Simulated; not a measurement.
Values are calculated unless marked as measured or tabulated.
Ac+, configuration [Rn] 7s2. Level of theory: Dirac Kohn-Sham, PBEsol, spin-unpolarised, spherical densities, finite nucleus; Fermi nuclear charge, rms radius 5.6697 fm (a radial shooting solver on a logarithmic mesh with Libxc functionals).

Unscreened Slater integrals over Kohn-Sham orbitals (eV). Large and small components are both included.

\begin{tabular}{lr}
integral & value \\ \hline
F0(7s1/2,7s1/2) & 6.2361 \\
F0(7s1/2,6p3/2) & 7.5207 \\
G1(7s1/2,6p3/2) & 0.91231 \\
F0(7s1/2,6p1/2) & 7.6424 \\
G1(7s1/2,6p1/2) & 0.58249 \\
F0(7s1/2,6s1/2) & 7.7461 \\
G0(7s1/2,6s1/2) & 0.34560 \\
F0(6p3/2,6p3/2) & 12.090 \\
F2(6p3/2,6p3/2) & 6.6092 \\
F0(6p3/2,6p1/2) & 12.767 \\
G2(6p3/2,6p1/2) & 6.6553 \\
F0(6p3/2,6s1/2) & 13.338 \\
G1(6p3/2,6s1/2) & 7.9620 \\
F0(6p1/2,6p1/2) & 13.626 \\
F0(6p1/2,6s1/2) & 14.373 \\
G1(6p1/2,6s1/2) & 9.8271 \\
F0(6s1/2,6s1/2) & 15.299 \\
\end{tabular}

Time and hardware: the run behind this needed 0.17 s (wall time) on one thread (processor not recorded).
